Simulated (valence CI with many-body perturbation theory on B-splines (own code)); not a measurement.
**Sensitivity of CI+MBPT for Lr82+**

Calculated by valence CI with perturbative core correlation (CI+MBPT): three valence electrons over a frozen Dirac-Fock core [Ar], a basis of 6 s, 6 p, 5 d, 5 f, 1 g functions for each j, with the one-electron correlation potential Σ1, the two-electron term Σ2, the three-electron term Σ3, Breit, model QED; selected CI, second order for the rest, scaled by the run's own slope (own B-spline code, finite nucleus).

No measured spectrum was set against this ion. As an estimate, large intervals hold to a few tenths of a per cent, small ones and those within an open d or f shell to about a per cent. The list stops below the first excitations out of the core. Only levels of the ground parity were solved; by the run's estimate the other parity begins above the list, which can be wrong where configurations are misplaced.

The reference run has the lowest level (3d3/2^3) J=3/2 and an ionisation energy of 11684.4 eV. Its largest variational space holds 1990 state functions.

Levels are named by their leading jj configuration (3d3/2^4 stands for four electrons in 3d with j = 3/2), which in mixed levels can hold well under half, so a name can repeat and another be missing.

Changed runs:
A. averaging of valence orbitals over low configurations on → off
B. scale of Σ1 1 → 0
C. Breit term on → off
D. cutoff of virtual states (hartree) 21218 → 401.39 (bad on purpose)

Excitation energies of the reference run in cm⁻¹, and shifts in cm⁻¹:

```csv
Level,Reference,A,B,C,D
(3d3/2^2 3d5/2) J=5/2,2694180,+153,-6193,+54148,-1073
(3d3/2^2 3d5/2) J=3/2,2767140,+74,-6205,+46716,-968
(3d3/2^2 3d5/2) J=9/2,2789560,+45,-6192,+93068,-763
(3d3/2^2 3d5/2) J=7/2,2810950,+43,-6214,+80124,-858
(3d3/2^2 3d5/2) J=1/2,2832480,-10,-6218,+52757,-936
Ionisation energy (eV),11684.4,+0.039,-3.0,+16.8,-0.8
```

Cost: 5 timed runs behind this took 8.2 to 14 s of wall time each (median 13 s), on one thread of Intel Xeon Platinum 8488C (Sapphire Rapids). The hosts were shared, so the times are rough.
